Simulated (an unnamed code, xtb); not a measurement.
Relative energy of two isomers of C3H9AlF3N

Structure I is `[NH3+][AlH2-][CH2]CC(F)(F)F`, a singlet and structure II is `C[C@H]([AlH2-][NH3+])C(F)(F)F`, a singlet. Both are isolated molecules in the gas phase, relaxed with r2SCAN-D4/def2-SVP; the shapes shown needn't be the lowest conformers.

I (Å):

```xyz
17

C    -0.7127    0.0421   -0.2128
C     0.3564    1.0835    0.1304
C    -0.2079    2.4755    0.1712
Al   -2.3188    0.0555    0.9919
F     0.7018    3.3901    0.5451
F    -0.7012    2.8632   -1.0181
F    -1.2359    2.5583    1.0620
N    -2.9788   -1.8953    0.6527
H    -3.8318   -2.0787    1.1864
H    -2.2943   -2.6022    0.9314
H    -3.2043   -2.0622   -0.3309
H    -2.0173   -0.0819    2.5646
H    -3.6593    0.7898    0.5067
H    -0.2328   -0.9547   -0.1721
H    -1.0165    0.1804   -1.2680
H     0.7887    0.9016    1.1289
H     1.1984    1.1112   -0.5849
```

II (Å):

```xyz
17

C     1.4514   -0.8823    1.4478
C     0.9617    0.2078    0.4838
C     0.5352   -0.3860   -0.8108
Al   -0.4699    1.3947    1.2990
F     0.1544    0.5683   -1.7147
F     1.4654   -1.1327   -1.4377
F    -0.5549   -1.2074   -0.6718
N    -2.0569    1.1287    0.0272
H     2.2782   -1.4758    1.0214
H     1.8089   -0.4372    2.3886
H     0.6380   -1.5772    1.7115
H     1.8062    0.8729    0.2215
H    -0.2282    2.9713    1.1448
H    -1.0783    0.8222    2.6675
H    -2.3059    0.1384   -0.0469
H    -1.8166    1.4322   -0.9206
H    -2.8895    1.6431    0.3218
```

Q: Estimate E(II) − E(I) at the level CCSD(T)/def2-SVP + ΔMP2/def2-TZVPP.

A: Calculated at CCSD(T)/def2-SVP + ΔMP2/def2-TZVPP: E(II) − E(I) = −0.225 eV, so structure II lies lower.

How the difference moves with the method:

```json
{"level": "r2SCAN-D4/def2-SVP", "geometry": "r2SCAN-D4/def2-SVP", "E(II) − E(I) (eV)": "−0.262", "departure from the last row (eV)": "−0.037", "job, with rough time for the two": "optimisation, 2.5 min"}
{"level": "HF/def2-SVP", "geometry": "r2SCAN-D4/def2-SVP", "E(II) − E(I) (eV)": "−0.186", "departure from the last row (eV)": "+0.039", "job, with rough time for the two": "part of the CCSD(T) run"}
{"level": "MP2/def2-SVP", "geometry": "r2SCAN-D4/def2-SVP", "E(II) − E(I) (eV)": "−0.252", "departure from the last row (eV)": "−0.027", "job, with rough time for the two": "part of the CCSD(T) run"}
{"level": "CCSD(T)/def2-SVP", "geometry": "r2SCAN-D4/def2-SVP", "E(II) − E(I) (eV)": "−0.240", "departure from the last row (eV)": "−0.015", "job, with rough time for the two": "single point"}
{"level": "CCSD(T)/def2-SVP + ΔMP2/def2-TZVPP", "geometry": "r2SCAN-D4/def2-SVP", "E(II) − E(I) (eV)": "−0.225", "departure from the last row (eV)": "", "job, with rough time for the two": "single point, 2.9 min"}
```

As drawn, both hold the same kinds of bond in the same numbers. Structure I has 0 methyl groups, II 1.

The levels shown agree on the order. The largest departure from CCSD(T)/def2-SVP + ΔMP2/def2-TZVPP is that of HF/def2-SVP, 0.039 eV. Levels run at GFN2-xTB geometries aren't shown. The last row adds to CCSD(T) the change of the MP2 difference between the two basis sets, here +0.015 eV.

With thermal terms from frequencies at re-optimised GFN2-xTB minima (ideal gas, soft modes damped towards free rotors, one conformer each, 298.15 K, 1 atm): the zero-point term adds −0.019 eV; ΔH is −0.227 and ΔG −0.273 eV.

The correlated steps freeze 12 core orbitals. Mirror images aren't counted in ΔG. Codes used: unnamed code, xtb 6.7.1; the last row on 4 threads of Arm Neoverse V1 on a shared host.
